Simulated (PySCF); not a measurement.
Two species compared at the same levels of theory.

First species: Au(CO)(CN), C₂AuNO (singlet state).
SMILES: `N#[C][Au]<-[C-]#[O+]`

Second species: C5H5S (charge +1).
InChI=1S/C5H5S/c1-2-4-6-5-3-1/h1-5H/q+1

Levels: CAM-B3LYP/def2-SVPD for HOMO energy, LUMO energy, HOMO–LUMO gap and static isotropic polarisability; TDDFT CAM-B3LYP/def2-SVPD for lowest singlet excitation; TDA CAM-B3LYP/def2-SVPD for lowest triplet excitation (Tamm–Dancoff); ΔSCF CAM-B3LYP/def2-SVPD for vertical ionisation energy and vertical electron affinity; PBE0-D3(BJ)/def2-SVP for smallest rotational constant. Geometries: PBE0-D3(BJ)/def2-SVP. Each structure is a single optimised conformer of the isolated species (atoms past krypton carry core potentials, spin–orbit coupling is left out); the electronic structure was computed with PySCF and density fitting.

(1) Which of the two has the higher static isotropic polarisability, and by how much?

(2) Which has the higher smallest rotational constant?

(3) Which has the higher vertical electron affinity?

(4) Which has the higher HOMO–LUMO gap?

(5) Which of the two has the higher LUMO energy, and by how much?

(6) Which of the two has the higher vertical ionisation energy, and by how much?

(7) Which of the two has the higher S1 energy, and by how much?

(8) Which has the higher HOMO energy?

## Answers

(1) The second: 66.3 au against 58.9 au, a difference of 7.4 au.

(2) The second: 2.128 GHz against 1.322 GHz, a difference of 0.806 GHz.

(3) The second: 6.13 eV against 1.04 eV, a difference of 5.09 eV.

(4) The first: 8.40 eV against 8.08 eV, a difference of 0.32 eV.

(5) The first: -1.95 eV against -6.93 eV, a difference of 4.98 eV.

(6) The second: 15.83 eV against 11.39 eV, a difference of 4.44 eV.

(7) The first: 5.13 eV against 4.97 eV, a difference of 0.16 eV.

(8) The first: -10.35 eV against -15.01 eV, a difference of 4.66 eV.

On the first: The polarisability is 8.73 Å³ as a volume (1 au = 0.148185 Å³). S1 lies 3.27 eV below the HOMO–LUMO gap. Atoms past krypton carry effective core potentials; spin–orbit coupling is left out.

On the second: S1 lies 3.11 eV below the HOMO–LUMO gap; its leading configuration is HOMO→LUMO, weight 0.87. No computed singlet falls in the visible range (750 to 380 nm, 1.65 to 3.26 eV); S1 lies 1.71 eV above its blue end.

Wall time of the runs with 5 to 11 atoms in the input: PBE0-D3(BJ)/def2-SVP geometry optimisation (2 runs), 27 to 42 s each; TDDFT CAM-B3LYP/def2-SVPD (2 runs), 53 to 70 s each. They ran on one thread (processor not recorded). This isn't a like-for-like benchmark.
